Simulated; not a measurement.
One composition, many first guesses: [Al(Me)2]+, drawn as [CH3][Al+][CH3]. Multiplicity 1 throughout.

Atoms are numbered as in this geometry, which each start damages in one way:

```xyz
9

Al     0.0027     0.0196     0.0065
C      1.5117     0.2093    -1.2315
H      2.1971    -0.6504    -1.1482
H      2.0963     1.1236    -1.0353
H      1.1635     0.2552    -2.2764
C     -1.5113    -0.2025     1.2341
H     -2.0566    -1.1353     1.0163
H     -2.2292     0.6308     1.1517
H     -1.1743    -0.2502     2.2828
```
Charge +1, spin multiplicity 1.

Calculation: PBE/def2-TZVP, restricted.

```
                                          start  first stationary point                                                                    final structure  point group  ΔE (kcal/mol)
-  --------------------------------------------  ----------------------  ---------------------------------------------------------------------------------  -----------  -------------
A             positions of Al1 and C2 exchanged                 minimum             lost Al–C, C–H; formed Al–H, C–C (bonds: 1 Al–C, 1 Al–H, 1 C–C, 5 C–H)           Cs           23.4
B             positions of Al1 and C6 exchanged                 minimum  lost Al–C, C–H, C–H; formed Al–H, Al–H, C–C (bonds: 1 Al–C, 2 Al–H, 1 C–C, 4 C–H)           C1           67.5
C  every atom displaced at random, sigma 0.10 A       very flat minimum                         same bonds; against E: another conformation or arrangement           D3            0.0
D  every atom displaced at random, sigma 0.30 A       very flat minimum                         same bonds; against E: another conformation or arrangement           D3            0.0
E                 bond C2-H5 stretched by 0.9 A       very flat minimum                                                                         same bonds          D3d            0.0
F                all coordinates scaled by 1.25       very flat minimum                         same bonds; against E: another conformation or arrangement           D3            0.0
G                all coordinates scaled by 0.88       very flat minimum                         same bonds; against E: another conformation or arrangement           D3            0.0
```

ΔE is the electronic energy of the final structure above the lowest one found. Bonds are judged by distance (1.2 times the sum of covalent radii, 1.32 for bridging hydrogen, 1.5 where pieces are held stiffly; atoms across a flat four-ring of two O, N, S or halogen bridges, and doubly bridged s-block atoms, are not joined). The methyl groups rotate almost freely, so C to G are one structure in effect: D3 or D3d only reflects the twist at which each optimisation stopped. Starts A and B are equivalent by symmetry but for tiny differences in the coordinates, which were enough to send them to different isomers. A few starts can't show that the lowest structure is among them.
